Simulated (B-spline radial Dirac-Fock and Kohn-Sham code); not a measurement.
# Magnetic form factor of the 3d shell of Lr⁷⁶⁺

System: the Lr⁷⁶⁺ ion, 1s2 2s2 2p6 3s2 3p6 3d9.

These are calculated numbers from an atomic code on a B-spline grid; the model is Dirac-Fock densities. ⟨j_K⟩ is the integral of the 3d radial density with the spherical Bessel function j_K(4πsr), s = sin θ/λ.

```
s (Å⁻¹)    ⟨j0⟩    ⟨j2⟩    ⟨j4⟩
      0  1.0000  0.0000  0.0000
   0.07  0.9994  0.0002  0.0000
   0.08  0.9993  0.0003  0.0000
    0.1  0.9989  0.0005  0.0000
   0.13  0.9981  0.0008  0.0000
   0.16  0.9971  0.0012  0.0000
    0.2  0.9955  0.0018  0.0000
   0.24  0.9935  0.0026  0.0000
    0.3  0.9898  0.0041  0.0000
   0.38  0.9837  0.0065  0.0000
   0.47  0.9752  0.0099  0.0000
   0.58  0.9625  0.0149  0.0001
   0.72  0.9427  0.0226  0.0002
   0.89  0.9139  0.0338  0.0005
   1.11  0.8693  0.0507  0.0011
   1.38  0.8053  0.0743  0.0026
```

Radial moments of the shell: ⟨r²⟩ = 0.01544, ⟨r⁴⟩ = 0.0004022, ⟨r⁶⟩ = 1.586e-05 in powers of bohr.
